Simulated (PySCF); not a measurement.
**Heteronuclear NMR**

Geometry (Å), atoms numbered from 1 in this order:
```xyz
5

Cl   -0.273    1.874   -0.757
Si   -0.012    0.016    0.006
Cl   -1.171   -0.193    1.655
Br    2.090   -0.260    0.551
Br   -0.600   -1.470   -1.491
```

Computed data (PySCF): B97-2/pcSseg-2 with gauge-including orbitals, geometry: PBE0-D3(BJ)/def2-TZVP. One conformer, gas phase, fast rotation and ring inversion assumed for equivalent nuclei, relativity neglected.

**Question.** What are the 29Si shifts?

**Answer.** 
```json
{"atoms": "Si2", "environment": "silicon bonded to 2 Br, 2 Cl", "σ (ppm)": "320.9", "δ (ppm)": "16.1"}
```

Shieldings were converted by a linear fit to measured shifts: 29Si (scatter 6.0 ppm rms, 28.9 ppm with the 5 outliers that the fit left out vs TMS, solution or neat liquid). Occasional misses reach two or three times the rms, and more in compound classes unlike the fitted ones.

On a 400 MHz spectrometer 29Si resonates near 79.5 MHz, so 1 ppm is 79.5 Hz.

Relativistic effects, spin–orbit coupling among them, are left out; they matter for Br and for the light atoms bonded to it.

Cost: the B97-2/pcSseg-2 NMR shielding run behind this (5 atoms in its input) took 58 s (wall time) on one thread of Arm Neoverse N1, with a peak memory of 1.2 GiB. The host was shared with other jobs, which can slow a run.
